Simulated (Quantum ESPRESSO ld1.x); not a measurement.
The numbers below are computed, except where a source is named.
Species: Am LI. Configuration: [Kr] 4d9. Level of theory: scalar-relativistic Kohn-Sham, LDA (Slater exchange, VWN5 correlation), spin-polarised, spherical densities, point nucleus; open shells are filled with parallel spins first (ld1.x of Quantum ESPRESSO 7.5).

Normalised radial functions P(r) = r R(r), r in bohr:

```
   r/bohr * 3d up (the largest magnitude, 2.84, reaches the edge; | marks zero)
 0.001085 *
 0.001369 *
  0.00174 *
 0.002212 *
 0.002812 *
 0.003575 *
 0.004544 *
 0.005731 *
 0.007285 *
 0.009262 |*
  0.01177 |*
  0.01497 |  *
  0.01903 |    *
    0.024 |       *
   0.0305 |           *
  0.03878 |                  *
   0.0493 |                            *
  0.06267 |                                      *
  0.07967 |                                                *
   0.1013 |                                                      *
   0.1277 |                                                     *
   0.1624 |                                           *
   0.2064 |                            *
   0.2624 |              *
   0.3336 |    *
   0.4241 |*
   0.5348 *
   0.6799 *
   0.8643 *
```

3d up: eigenvalue -6341.9 eV, 0 radial nodes, <r> = 0.131 bohr, 90 % of the charge inside 0.202 bohr.

The run behind this needed 0.79 s on one thread (processor not recorded).
